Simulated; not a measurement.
Charge is removed step by step from the 7s up level of Rg, starting from [Rn] 5f14 6d10 7s(up 1, down 0). Calculated with a radial shooting solver on a logarithmic mesh with Libxc functionals: scalar-relativistic Kohn-Sham, PBE, spin-polarised, spherical densities, finite nucleus; Fermi nuclear charge, rms radius 6.05 fm (estimated from 0.836 A^(1/3) + 0.57 fm).

removed (e)  E - E(0) (eV)  eigenvalue (eV)  E minus straight line (eV)
0                    0.000           -8.609                       0.000
0.125                1.133           -9.535                      -0.416
0.25                 2.382          -10.472                      -0.716
0.375                3.749          -11.419                      -0.898
0.5                  5.236          -12.377                      -0.962
0.625                6.842          -13.344                      -0.904
0.75                 8.570          -14.321                      -0.726
0.875               10.420          -15.306                      -0.425
1                   12.394          -16.300                       0.000

Removing the whole electron costs 12.394 eV by Delta-SCF, against 8.609 eV from minus the eigenvalue at the starting occupation. Slater's transition state (half an electron removed) gives 12.377 eV. Integrating minus the eigenvalue over the occupation (Janak's theorem) gives 12.403 eV. In this scalar-relativistic scheme the density is built from large components alone, so the theorem holds only approximately. The mean slope of the eigenvalue, de/dn, is 7.69 eV per electron.

Time and hardware: 9 timed runs behind this took 0.38 to 0.4 s of wall time each (median 0.4 s), on one thread (processor not recorded).
